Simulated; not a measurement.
One change: `[CH3][Sc]([Cl])[Cl]` becomes `[OH][Sc]([Cl])[Cl]`.

PBE0-D4/def2-TZVP geometries, multiplicity 1. Each molecule was computed in one conformer, which needn't be the lowest.

Scalar relativity is left out up to krypton.

```tsv
property	`[CH3][Sc]([Cl])[Cl]`
HOMO–LUMO gap (PBE0/def2-TZVPP) / eV	5.09
size of the dipole moment (PBE/def2-TZVPP) / D	1.37
HOMO energy (B3LYP/def2-TZVPP) / eV	-7.56
HOMO energy (PBE0/def2-TZVPP) / eV	-7.81
HOMO–LUMO gap (B3LYP/def2-TZVPP) / eV	4.45
HOMO–LUMO gap (PBE/def2-TZVPP) / eV	2.76
```

(1) Give the same properties after the change, and the shifts. (Estimate.)

Answers

(1) Computed: 
```tsv
property	`[OH][Sc]([Cl])[Cl]`	shift
HOMO–LUMO gap (PBE0/def2-TZVPP) / eV	6.23	1.14
size of the dipole moment (PBE/def2-TZVPP) / D	3.01	1.64
HOMO energy (B3LYP/def2-TZVPP) / eV	-8.57	-1.01
HOMO energy (PBE0/def2-TZVPP) / eV	-8.85	-1.04
HOMO–LUMO gap (B3LYP/def2-TZVPP) / eV	5.56	1.11
HOMO–LUMO gap (PBE/def2-TZVPP) / eV	3.88	1.12
```

With PBE0 the HOMO falls by 1.04 eV and the LUMO rises by 0.10 eV, so the gap widens by about 1.14 eV. PBE moves the HOMO by -1.00 eV and ωB97M-V by -0.97 eV. Dipoles are sizes alone; their direction can turn.

B3LYP here is the variant with VWN-RPA as its local correlation; programs differ in this.

Wall times of runs on species here (5 to 7 atoms): PBE0-D4/def2-TZVPP single point (2 runs), 0.85 to 2.8 s each; PBE0-D4/def2-TZVP vibrational analysis (2 runs), 22 to 83 s each. They ran on 4 threads of Arm Neoverse V2 (where recorded). Some hosts were shared, so the times are rough. The program was a development build.
